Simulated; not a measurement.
## Reading a saddle point

A first-order saddle point of C₂H₇InO, closed shell, PBE0-D4/def2-TZVP, with one imaginary mode of 434i cm⁻¹:

```xyz
11
angstrom
In -0.2094 0.2148 0.5382
O 0.8296 -0.1103 -1.5504
C 0.5495 2.0212 -0.1039
H 0.9465 0.9391 -1.2716
C -0.8217 -1.7448 1.0898
H 0.6223 -0.2566 -2.4772
H -0.2800 2.6747 -0.4015
H 1.1425 2.5304 0.6608
H -1.1898 -1.7723 2.1150
H 0.0257 -2.4240 0.9854
H -1.6152 -2.0724 0.4154
```

Program: an electronic-structure code. Basis: def2-TZVPP and def2-QZVPP. Cores are frozen in the correlated methods. Filled d shells of the heavier atoms are correlated. Core potentials replace the inner electrons of the atoms past krypton. The def2 sets are not built for correlating such inner shells, so the correlated values are less sure here. Extrapolation: Hartree–Fock as exp(−7.88 √X), correlation as X^−2.97.

Question: Which contacts change along the imaginary mode, and what lies on either side? (A judgement: the text doesn't fix the answer.)

Answer: By the calculation: The step is C₂H₇InO ([CH3][In]([CH3])[OH]) → C₂H₅In ([CH2][In][CH3]) + H₂O, with the molecules in contact on both sides. Shortening one way: O2–H4; lengthening the same way: In1–O2, C3–H4.
```json
{"pair": "O2–H4", "one side (Å)": "3.26", "saddle (Å)": "1.09", "other side (Å)": "0.99"}
{"pair": "In1–O2", "one side (Å)": "2.01", "saddle (Å)": "2.36", "other side (Å)": "2.56"}
{"pair": "C3–H4", "one side (Å)": "1.09", "saddle (Å)": "1.64", "other side (Å)": "2.10"}
```

Question: Which side is lower, and how far does the saddle lie above each? (To be estimated.)

Answer: Computed: The side with In1–O2, C3–H4 short is lower by 2.188 eV; the saddle lies 2.338 eV above it and 0.150 eV above the other (CCSD(T) at an estimated basis limit (MP2 extrapolated from triple and quadruple zeta, plus CCSD(T) − MP2 in triple zeta); electronic energies).

No T1 diagnostic of these runs exceeds 0.016. The restricted Hartree–Fock reference is unstable towards an unrestricted one at one or more of these structures.

Labels in which every atom is bracketed show which atoms are joined, not bond orders.

For scale, one of the runs: CCSD(T)/def2-TZVPP, 241 basis functions, launched by `dft run in.yaml --threads 8 --pin off --events-out ev --progress --plain --max-ram 19148MiB`. Time: 2.4 min of wall clock on 8 CPU threads of an Arm Neoverse N1; the host was shared. Peak host memory: 5.2 GiB.
